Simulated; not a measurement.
Results of a calculation; reference values are marked as such.
Species: Am68+. Configuration: [Ar] 3d9 (the NIST ground configuration). Level of theory: Dirac Kohn-Sham, BLYP, spin-unpolarised, spherical densities, finite nucleus; open shells fill j = l - 1/2 first; Fermi nuclear charge, rms radius 5.9048 fm (a radial shooting solver on a logarithmic mesh with Libxc functionals).

Spin-orbit splittings of the eigenvalues, e(l+1/2) - e(l-1/2), with zeta = 2 splitting/(2l+1) and mean radii in bohr:

[
 {"shell": "2p", "occ.": "6", "splitting (eV)": "4528", "zeta (eV)": "3018", "<r> j=l-1/2": "0.04318", "<r> j=l+1/2": "0.05373"},
 {"shell": "3p", "occ.": "6", "splitting (eV)": "1115", "zeta (eV)": "743.2", "<r> j=l-1/2": "0.1279", "<r> j=l+1/2": "0.1453"},
 {"shell": "3d", "occ.": "9", "splitting (eV)": "228.1", "zeta (eV)": "91.24", "<r> j=l-1/2": "0.1245", "<r> j=l+1/2": "0.1295"}
]

The calculation behind this needed 0.07 s of wall time on one thread (processor not recorded).
